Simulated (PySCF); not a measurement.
**Electron correlation in B (boron, neutral)**

[He] 2s2 2p1, 2P determinant. Computed with PySCF 2.14 in aug-cc-pVDZ (4s3p2d, 23 functions), with no relativity, point nucleus. Frozen: 1s2; 3 electrons correlated.

```csv
level,correlation energy (mhartree)
CCSD,-59.62
(T),-0.91
CCSD(T),-60.53
CCSDT,-60.93
FCI,-60.93
```

Diagnostics: T1 = 0.014, D1 = 0.0268, largest double amplitude 0.076, weight of the Hartree-Fock determinant in FCI 0.9268 (5082 determinants).

Cost of the coupled-cluster step: of the order of 0.17 core-seconds, for 3 correlated electrons.
